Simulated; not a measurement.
trans-Cr(acnac)2 (C₁₀H₁₆CrN₂O₂), relaxed as a quintet with UKS PBE-D4/def2-SVP, starting from the GFN2-xTB geometry. Force threshold 0.03 eV/Å.

Start:

```xyz
31

Cr    0.001   -0.002    0.001
O    -1.863    0.464   -0.124
C    -2.798    0.278    0.723
C    -4.174    0.766    0.318
C    -2.636   -0.326    1.963
C    -1.424   -0.824    2.470
C    -1.424   -1.453    3.841
N    -0.299   -0.763    1.799
H    -4.913    0.568    1.086
H    -4.134    1.836    0.122
H    -4.473    0.273   -0.606
H    -3.510   -0.422    2.590
H    -2.412   -1.435    4.291
H    -0.733   -0.920    4.494
H    -1.090   -2.489    3.774
H     0.480   -1.170    2.315
O     1.865   -0.469    0.123
C     2.799   -0.281   -0.725
C     4.175   -0.770   -0.323
C     2.636    0.325   -1.964
C     1.423    0.823   -2.468
C     1.422    1.459   -3.837
N     0.300    0.761   -1.797
H     4.912   -0.578   -1.096
H     4.480   -0.273    0.597
H     4.134   -1.839   -0.122
H     3.509    0.422   -2.592
H     2.402    1.410   -4.303
H     1.125    2.505   -3.758
H     0.702    0.954   -4.481
H    -0.481    1.170   -2.310
```

| step | energy (eV) | largest force component (eV/Å) | SCF passes |
| --- | --- | --- | --- |
| 1 | -46087.0099 | 0.872 | 27 |
| 2 | -46087.1948 | 0.301 | 24 |
| 3 | -46087.2140 | 0.055 | 23 |
| 4 | -46087.2144 | 0.061 | 18 |
| 5 | -46087.2147 | 0.012 | 17 |

Force components are those of the run's own axes.

End:

```xyz
31

Cr    0.000   -0.001    0.000
O    -1.894    0.470   -0.123
C    -2.837    0.279    0.741
C    -4.200    0.774    0.313
C    -2.673   -0.333    1.995
C    -1.440   -0.835    2.502
C    -1.426   -1.470    3.876
N    -0.306   -0.768    1.815
H    -4.982    0.593    1.072
H    -4.148    1.862    0.097
H    -4.493    0.279   -0.637
H    -3.561   -0.432    2.634
H    -2.423   -1.463    4.352
H    -0.718   -0.934    4.543
H    -1.079   -2.523    3.812
H     0.503   -1.171    2.306
O     1.894   -0.472    0.122
C     2.837   -0.282   -0.743
C     4.199   -0.778   -0.315
C     2.672    0.330   -1.997
C     1.440    0.834   -2.502
C     1.426    1.475   -3.873
N     0.306    0.767   -1.815
H     4.981   -0.601   -1.077
H     4.495   -0.279    0.631
H     4.146   -1.864   -0.094
H     3.560    0.428   -2.636
H     2.415    1.434   -4.366
H     1.121    2.540   -3.798
H     0.688    0.971   -4.531
H    -0.504    1.170   -2.306
```

By distances, no bond broke or formed. The bond that changes most is Cr1–O2, from 1.93 to 1.96 Å (atoms count from 1).

No frequencies were taken in this run, so the end may be a saddle point.

Hardware: 2 threads of AMD EPYC 7R13 on a shared host and a share (18 GiB) of an NVIDIA H100 80GB HBM3. Wall time 15 s, peak host memory 1 GiB.
